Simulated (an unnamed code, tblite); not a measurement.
Removing and adding an electron: `CN(C)c1cc2sc(-c3cc4sc(-c5cc6sc(-c7cc8sc(C#N)cc8s7)cc6s5)cc4s3)cc2s1`. Charge 0, multiplicity 1. Geometry: r2SCAN-D4/def2-SVP. The unnamed code, gas phase; energy differences of separate SCF runs; the oxidised species was run as a doublet alone; the reduced species was run as a doublet alone.

```xyz
51

C     9.790   -4.959   -3.869
N     9.407   -4.917   -2.474
C     9.970   -5.892   -1.565
C     8.215   -4.319   -2.170
C     7.376   -3.599   -3.018
C     6.259   -3.091   -2.310
S     4.878   -2.142   -2.746
C     4.253   -2.199   -1.094
C     3.022   -1.538   -0.774
C     2.209   -0.771   -1.606
C     1.074   -0.285   -0.924
S    -0.288    0.695   -1.360
C    -0.946    0.586    0.275
C    -2.181    1.243    0.592
C    -2.970    2.043   -0.231
C    -4.119    2.507    0.442
S    -5.469    3.504    0.012
C    -6.164    3.337    1.625
C    -7.408    3.976    1.960
C    -8.121    3.868    3.151
C    -9.302    4.640    3.121
S   -10.591    4.934    4.238
C   -11.393    5.986    3.076
C   -12.616    6.602    3.411
N   -13.630    7.108    3.697
C   -10.687    6.105    1.883
C    -9.506    5.340    1.916
S    -8.208    5.040    0.806
C    -5.371    2.541    2.449
C    -4.226    2.076    1.778
S    -2.876    1.072    2.206
C    -0.133   -0.179    1.109
C     1.000   -0.666    0.429
S     2.365   -1.650    0.862
C     5.093   -2.929   -0.258
C     6.217   -3.424   -0.949
S     7.598   -4.394   -0.513
H     9.110   -5.586   -4.479
H     9.791   -3.942   -4.293
H    10.809   -5.362   -3.951
H    10.005   -5.480   -0.542
H     9.396   -6.840   -1.535
H    11.002   -6.115   -1.867
H     7.560   -3.456   -4.082
H     2.443   -0.580   -2.656
H    -2.710    2.272   -1.266
H    -7.797    3.251    3.990
H   -11.032    6.719    1.050
H    -5.621    2.320    3.488
H    -0.364   -0.364    2.160
H     4.888   -3.082    0.804
```

The xTB rows come from tblite. Single mean-field runs in def2-SVP are fitted with def2-universal-jkfit.

Task: Estimate orbital energies and vertical ionisation energies and electron affinities at: GFN1-xTB; GFN2-xTB; PBE-D4/def2-SVP; PBE0-D4/def2-SVP.

Result: 
```tsv
level	−HOMO (eV)	vertical IE (eV)	−LUMO (eV)	vertical EA (eV)	HOMO–LUMO gap (eV)	IE − EA (eV)
GFN1-xTB	9.93	11.35	8.74	7.34	1.19	4.02
GFN2-xTB	9.52	10.91	8.42	7.09	1.11	3.83
PBE-D4/def2-SVP	4.27	5.65	2.98	1.70	1.29	3.95
PBE0-D4/def2-SVP	5.03	5.98	2.57	1.70	2.45	4.28
```

   Raw xTB energy differences between charge states are shifted by several eV; the methods need an empirical correction for them. Sets without diffuse functions give affinities that are too small.

Wall time of the runs with 51 atoms in the input: PBE-D4/def2-SVP single point in the unnamed code (3 runs), 11 to 12 s each on one NVIDIA H100 GPU, with 2 threads; PBE0-D4/def2-SVP single point in the unnamed code (3 runs), 14 to 16 s each on one NVIDIA H100 GPU, with 2 threads. They ran on 2 threads of AMD EPYC 7R13, plus one NVIDIA H100 GPU. The times give a sense of scale, and aren't a controlled comparison. The hosts and some GPUs were shared, and the unnamed code was a development build.
